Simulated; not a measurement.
Reactions of CH$_{3}$NO$_{2}$Si, SMILES `O=C=N[SiH2]O`.

Computed with an electronic-structure code on PBE0-D4/def2-TZVP structures; ΔE is electronic, products minus reactants. CCSD(T)/CBS is the MP2 limit (def2-TZVPP, def2-QZVPP) plus CCSD(T) − MP2 in def2-TZVPP, frozen cores. This one scheme is used for every species. For Ge outer-core shells are correlated without core-valence functions, which leaves a few kJ/mol of doubt a bond. Scalar relativity is left out up to krypton. One conformer a species, not always the lowest.

```tsv
reaction	HF/CBS(def2) (eV)	CCSD(T)/CBS(def2) (eV)
`O=C=N[SiH2]O` + `Cl[SiH2][S][GeH3]` → `O[SiH2][S][GeH3]` + `O=C=N[SiH2]Cl`	0.02	0.03
`O=C=N[SiH2]O` + `[SiH3]S` → `O[SiH2][SiH2]S` + `N=C=O`	1.50	1.13
`O=C=N[SiH2]O` + `F[Si](S)(Cl)Cl` → `O[SiH2]S[Si](F)(Cl)Cl` + `N=C=O`	0.59	0.27
`O=C=N[SiH2]O` + H₂O → `O[SiH2]O` + `N=C=O`	-0.04	-0.05
`O=C=N[SiH2]O` + `[OH][AlH2]` → `O[SiH2][O][AlH2]` + `N=C=O`	-0.33	-0.29
`O=C=N[SiH2]O` + `CC(=N)O` → `CC(=N)O[SiH2]O` + `N=C=O`	0.04	-0.10
`O=C=N[SiH2]O` + `C[SiH](Cl)[GeH3]` → `O[SiH2][GeH3]` + `C[SiH](Cl)N=C=O`	0.09	0.10
`O=C=N[SiH2]O` + `O[SiH](F)F` → `O[SiH2]O[SiH](F)F` + `N=C=O`	-0.26	-0.24
```

Largest T1 diagnostic: 0.018, for `N=C=O`.

Wall times of runs on species here: PBE0-D4/def2-TZVP vibrational analysis (15 runs), 0.8 s to 3.3 min each. They ran on 2 to 4 threads of various Arm Neoverse and Intel Xeon processors (where recorded). Some shared hosts; development build.
